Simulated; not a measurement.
The gradient vanishes at this geometry of GeBr2 (point group C2v).

```xyz
3

Ge    -0.9979     0.0000     0.0000
Br     0.4898     0.0000     1.8086
Br     0.4898     0.0000    -1.8086
```
Charge 0, spin multiplicity 1.

Question: Minimum or saddle, according to PBE0/def2-TZVP, restricted?

Answer: Minimum. Vibrational wavenumbers (cm⁻¹): 102, 284, 292.
